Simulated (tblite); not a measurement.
Input of a run (GFN2-xTB geometry optimisation, gas phase (tblite 0.8.0)), started from a force field or distance geometry:
```
{"job": {"kind": "relax", "xc": "GFN2-xTB", "basis": "xTB"}, "charge": 0, "multiplicity": 1}
O     -1.940300    -1.244100     1.201700
Si    -1.226700    -0.548100    -0.120500
O     -2.331900     0.428400    -0.823000
C      0.287200     0.458800     0.375300
C      1.100500     1.048400    -0.685600
Si     1.681800    -0.562500     0.777600
H     -2.904500    -1.077700     1.238600
H     -0.856800    -1.610500    -1.064400
H     -1.951700     1.148800    -1.351200
H     -0.015700     1.139200     1.170100
H      1.328400     0.494300    -1.601100
H      1.859500     1.777100    -0.430500
H      2.827000     0.124800     1.434300
H      2.142600    -1.577500    -0.203300
```

Output (eV, eV/Å):
```
step      E/eV     max force
  0    -542.45680    3.559
  1    -542.71977    1.934
  2    -542.82752    1.908
  3    -543.19882    2.460
  4    -543.24447    3.406
  5    -543.51231    1.351
  6    -543.59282    0.698
  7    -543.63942    1.003
  8    -543.69054    1.196
  9    -543.75681    0.779
 10    -543.79808    0.698
 11    -543.83398    0.471
 12    -543.85255    0.505
 13    -543.86357    0.328
 14    -543.87331    0.245
 15    -543.88252    0.227
 16    -543.89061    0.267
 17    -543.89447    0.143
 18    -543.89591    0.082
 19    -543.89691    0.082
 20    -543.89816    0.112
 21    -543.89932    0.113
 22    -543.90007    0.068
 23    -543.90063    0.063
 24    -543.90135    0.096
 25    -543.90244    0.122
 26    -543.90365    0.109
 27    -543.90454    0.066
 28    -543.90514    0.066
 29    -543.90582    0.078
 30    -543.90677    0.101
 31    -543.90768    0.087
 32    -543.90817    0.040
 33    -543.90836    0.031
 34    -543.90849    0.036
 35    -543.90863    0.031
 36    -543.90874    0.028
 37    -543.90882    0.025
 38    -543.90889    0.022
 39    -543.90897    0.023
 40    -543.90903    0.020
 41    -543.90909    0.017
 42    -543.90913    0.016
 43    -543.90917    0.019
 44    -543.90921    0.016
 45    -543.90925    0.018
 46    -543.90930    0.015
 47    -543.90935    0.024
 48    -543.90940    0.029
 49    -543.90946    0.024
 50    -543.90952    0.024
 51    -543.90958    0.025
 52    -543.90963    0.021
 53    -543.90966    0.013
 54    -543.90968    0.011
 55    -543.90970    0.014
 56    -543.90972    0.018
 57    -543.90974    0.015
 58    -543.90976    0.012
 59    -543.90978    0.013
 60    -543.90981    0.019
 61    -543.90984    0.019
 62    -543.90986    0.012
 63    -543.90987    0.016
 64    -543.90989    0.016
 65    -543.90991    0.012
 66    -543.90992    0.008
```

Q: Summarise the run.

A: The energy falls by 1.453 eV over 66 L-BFGS steps, the largest force on an atom goes from 3.56 to 0.008 eV/Å, and the atoms move by 0.226 Å rms after alignment. The bond that changes most is C5–Si6 (sp3 carbon bound to silicon to SiH2 silicon), which shortens by 0.374 Å. Bonds longer at the end by more than 0.005 Å: 3 of 14; shorter: 8. Among the angles that change most is Si6–C5–H12, from 98.5° to 121.3°. Among the dihedrals that turn most is Si2–C4–Si6–H14, from 54° to 6°. The energy never rose by more than 1e-5 eV on the way. The first step brought 18 % of the lowering.

Q: What are the final bond lengths?

A: O1–Si2 1.623 Å, Si2–O3 1.639 Å, Si2–C4 1.876 Å, C4–C5 1.543 Å, C5–Si6 1.878 Å, C4–Si6 1.885 Å, O1–H7 0.953 Å, Si2–H8 1.464 Å, O3–H9 0.952 Å, C4–H10 1.086 Å, C5–H11 1.082 Å, C5–H12 1.082 Å, Si6–H13 1.454 Å, Si6–H14 1.452 Å. Numbering counts from 1 in the input's order; the species is `C1[SiH2][C@@H]1[SiH](O)O`.

Its GFN2-xTB frequencies are all real (lowest 25 cm⁻¹). The numbers are those of one conformer.

All values are computed, not measured.

Wall time of the runs with 14 atoms in the input: GFN2-xTB geometry optimisation, 0.32 s; GFN2-xTB harmonic vibrations run, 0.34 s. They ran on one thread of Arm Neoverse V2. This isn't a like-for-like benchmark. The hosts were shared, so the times are rough.
